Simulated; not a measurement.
Reaction (ligand exchange at the Al–Se bond): `C[O][AlH][SeH]` + NH₃ → `C[O][AlH][NH2]` + H₂Se

Isolated molecules relaxed with PBE0-D4/def2-TZVP; ΔE leaves out vibrations. CCSD(T)/CBS is the MP2 limit (def2-TZVPP, def2-QZVPP) plus CCSD(T) − MP2 in def2-TZVPP, frozen cores. This one scheme is used for every species. DFT in def2-TZVPP. For Se outer-core shells are correlated without core-valence functions, which leaves a few kJ/mol of doubt a bond. Scalar relativity is left out up to krypton. Each species was taken in one conformer, which may not be the lowest.

| level | ΔE (kJ/mol) |
| --- | --- |
| ωB97X-V | 29.8 |
| ωB97M-V | 30.0 |
| PBE0 | 36.3 |
| CCSD(T)/def2-TZVPP | 31.7 |

(1) What does CCSD(T)/CBS give? (Best estimate.)

Largest T1 diagnostic among the species: 0.011.

## Answers

(1) The calculation gave: +34.7 kJ/mol. The listed levels differ from it by -4.9, -4.7, 1.6, -3.0 kJ/mol.

In def2-TZVPP, CCSD(T) changes the Hartree–Fock value by +3.7 kJ/mol (the triples alone add +1.8 kJ/mol) and MP2 changes it by +6.4 kJ/mol. The D4 term adds +3.5 kJ/mol with B3LYP and +2.0 kJ/mol with PBE0; it sums over pairs of atoms, weighted by their polarisabilities, and B3LYP, whose exchange is more repulsive, gets the larger term.

B3LYP here is the variant with VWN-RPA as its local correlation; programs differ in this.

CCSD(T)/CBS has its own doubt, a few kJ/mol and more with outer-core shells, so smaller differences from it don't rank the levels.

Wall times of runs on species here (3 to 10 atoms): PBE0-D4/def2-TZVPP single point (4 runs), 0.46 to 5.5 s each on 2 to 4 threads; MP2/def2-QZVPP single point, 15 s on 4 threads. They ran on AMD EPYC 7R13 or Arm Neoverse V2 (where recorded). Some hosts were shared, so the times are rough. The program was a development build.
